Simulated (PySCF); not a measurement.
**Predicted spectroscopic data**

No solvent model, averaged over atoms made equivalent by symmetry, fast rotation or ring inversion, one conformer, no relativistic terms. σ from GIAO-PBE0/pcSseg-1; structure optimised with GFN2-xTB; PySCF 2.14.

δ = σ(ref) − σ, references computed at the same level: 1H (σref 31.72), 13C (σref 186.93) vs TMS. Where no couplings were computed, multiplicities follow the n + 1 count of equivalent neighbours, and m marks all less simple cases (inequivalent or close neighbours, rings, F or P nearby). Shifts are as computed. Against solution values, carbons near 30 ppm lie about +3 ppm off and those near 130 ppm about +5 ppm. Of 1211 compounds with measured shifts, 218 miss one by over three times the rms of a fit or turn the order of signals round; such compounds aren't used in these exercises.

Compound 1 (C₈H₁₂N₂). 1H NMR (500 MHz, computed): δ 7.43 (m, 1H), 6.20 (m, 1H), 6.19 (m, 1H), 5.61 (m, 1H), 5.46 (m, 1H), 4.92 (d, 2H), 2.89 (q, 2H), 1.15 (t, 3H). 13C{1H} NMR (computed): δ 148.8 (C), 146.2 (CH), 141.9 (CH), 123.0 (CH2), 111.2 (CH), 58.2 (CH2), 22.8 (CH2), 18.3 (CH3). Structure: SMILES C=CCn1nccc1CC.

Compound 2 (C₅H₁₄N₂Si). 1H NMR (500 MHz, computed): δ 4.93 (s, 3H), 3.34 (s, 3H), 2.28 (q, 2H), 1.99 (s, 3H), 1.15 (t, 3H). 13C{1H} NMR (computed): δ 141.7, 52.2, 29.5, 27.9, 16.0. Structure: `CC/C(C)=N\N(C)[SiH3]`.

Cost: of two timed runs behind this (PBE0/pcSseg-1 NMR shielding; inputs of 22 atoms), the shorter took 41 s of wall time and the longer 42 s, on one thread of Arm Neoverse V1 or Arm Neoverse V2. The hosts were shared with other jobs, which can slow a run.
